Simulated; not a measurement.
Values are calculated unless marked as measured or tabulated.
Species: the mendelevium ion Md+. Configuration: [Rn] 5f13 7s1. Code: a radial shooting solver on a logarithmic mesh with Libxc functionals. Model: Dirac Kohn-Sham, PBE, spin-unpolarised, spherical densities, point nucleus; open shells fill j = l - 1/2 first.

Radial electron density D(r) = 4 pi r^2 rho(r):

```
   r/bohr * D(r) (the largest magnitude, 200, reaches the edge; | marks zero)
0.0006835 |      *
0.0008021 |       *
0.0009338 |         *
 0.001096 |           *
 0.001286 |              *
 0.001509 |                *
 0.001771 |                   *
 0.002078 |                       *
 0.002439 |                          *
 0.002862 |                              *
 0.003332 |                                  *
  0.00391 |                                     *
 0.004588 |                                        *
 0.005384 |                                           *
 0.006319 |                                            *
 0.007415 |                                             *
 0.008701 |                                            *
  0.01021 |                                          *
  0.01189 |                                         *
  0.01395 |                                       *
  0.01637 |                                      *
  0.01921 |                                        *
  0.02254 |                                           *
  0.02646 |                                                *
  0.03105 |                                                    *
  0.03643 |                                                      *
  0.04241 |                                                    *
  0.04977 |                                                *
  0.05841 |                                             *
  0.06854 |                                            *
  0.08044 |                                                *
  0.09439 |                                                     *
   0.1108 |                                                     *
     0.13 |                                               *
   0.1513 |                                       *
   0.1776 |                                   *
   0.2084 |                                     *
   0.2446 |                                        *
    0.287 |                                     *
   0.3368 |                            *
   0.3952 |                   *
   0.4638 |              *
     0.54 |              *
   0.6336 |             *
   0.7436 |           *
   0.8726 |        *
    1.024 |      *
    1.202 |    *
     1.41 |   *
    1.655 | *
    1.927 |*
    2.261 |*
    2.653 *
    3.113 *
    3.654 *
    4.288 *
    5.032 *
    5.905 *
    6.874 *
    8.067 *
    9.466 *
```

D(r) has 4 maxima, at r = 0.00724, 0.0364, 0.104, 0.251 bohr, and minima at 0.0157, 0.0643, 0.180 bohr, inside which lie 2.13, 10.76, 30.26 electrons.

The calculation behind this took 0.25 s on one thread (processor not recorded).
